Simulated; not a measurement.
Species: Es3+. Configuration: [Rn] 5f9.75 7s0.25 (fractional occupations, a model configuration). All-electron calculation, Dirac Kohn-Sham, PBE, spin-unpolarised, spherical densities, finite nucleus; open shells fill j = l - 1/2 first; Fermi nuclear charge, rms radius 5.85 fm (estimated from 0.836 A^(1/3) + 0.57 fm). Program: a radial shooting solver on a logarithmic mesh with Libxc functionals.

Radial electron density D(r) = 4 pi r^2 rho(r):

| r (bohr) | D(r) (e/bohr) |
|---|---|
| 0.001101 | 38.72 |
| 0.001505 | 55.29 |
| 0.002056 | 76.52 |
| 0.002808 | 101.7 |
| 0.003836 | 127.9 |
| 0.005241 | 149.8 |
| 0.00716 | 160.5 |
| 0.009782 | 156.2 |
| 0.01336 | 143.3 |
| 0.01826 | 141.2 |
| 0.02494 | 164.3 |
| 0.0338 | 192.2 |
| 0.04618 | 185.6 |
| 0.06309 | 159.6 |
| 0.08619 | 177.5 |
| 0.1177 | 187.9 |
| 0.1609 | 135.2 |
| 0.2198 | 134.1 |
| 0.3002 | 131.9 |
| 0.4102 | 68.67 |
| 0.5603 | 50.13 |
| 0.7655 | 40.30 |
| 1.046 | 23.11 |
| 1.417 | 12.79 |
| 1.936 | 4.791 |
| 2.645 | 0.9833 |
| 3.614 | 0.1366 |
| 4.937 | 0.01407 |
| 6.745 | 0.0004950 |

D(r) has 4 maxima, at r = 0.00763, 0.0378, 0.106, 0.258 bohr, and minima at 0.0162, 0.0662, 0.186 bohr, inside which lie 2.11, 10.77, 30.19 electrons.

The run behind this took 0.27 s of wall time on one thread (processor not recorded).
